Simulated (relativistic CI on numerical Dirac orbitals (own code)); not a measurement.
**Radial parameters of Ts81+**

Computed by Dirac-Coulomb-Breit CI, orbitals from a KLI potential per configuration, model QED, unscaled Slater integrals (own radial code, finite nucleus).

Slater integrals F^k, G^k are unscaled and averaged over j, outside the closed core [Ar] 3d10; ζ comes from projecting the Hamiltonian with its Breit term on Σ l·s of the shell.

- 4s²4p⁵4d: ζ(4p) = 6.5591e+06, F^2(4p,4d) = 451860, G^1(4p,4d) = 545470, G^3(4p,4d) = 349730, ζ(4d) = 660540 cm⁻¹; <r>(4p) = 0.2135, <r^2>(4p) = 0.0523, <r>(4d) = 0.2168, <r^2>(4d) = 0.05401 (bohr units).
- 4s²4p⁵4f: ζ(4p) = 6.5505e+06, F^2(4p,4f) = 471370, G^2(4p,4f) = 351020, G^4(4p,4f) = 262950, ζ(4f) = 152230 cm⁻¹; <r>(4p) = 0.2136, <r^2>(4p) = 0.05235, <r>(4f) = 0.1968, <r^2>(4f) = 0.04349 (bohr units).
- 4s4p⁶4d: G^2(4s,4d) = 451830, ζ(4d) = 662090 cm⁻¹; <r>(4s) = 0.1966, <r^2>(4s) = 0.04387, <r>(4d) = 0.2168, <r^2>(4d) = 0.054 (bohr units).

Averages of the first 10 configurations, taken without configuration mixing, which lowers the lowest level and can move excited configurations by several eV; other configurations of the list can lie among them:

```csv
Configuration,Parity,States,Average energy above the lowest level (eV)
4s²4p⁶,even,1,0.2
4s²4p⁵4d,odd,60,858.5
4s²4p⁵4f,even,84,1349.9
4s4p⁶4d,even,20,1924.6
4s4p⁶4f,odd,28,2416.0
4s²4p⁵5s,odd,12,2507.6
4p⁶4d²,even,45,3858.9
4p⁵4d³,odd,720,4712.6
4p⁵4d²4f,even,3780,5194.7
4p⁵4d²5s,odd,540,6366.7
```

Timing: the calculation behind this took 2.3 s (wall time) on one thread of Arm Neoverse N1. The host was shared, so the time is rough.
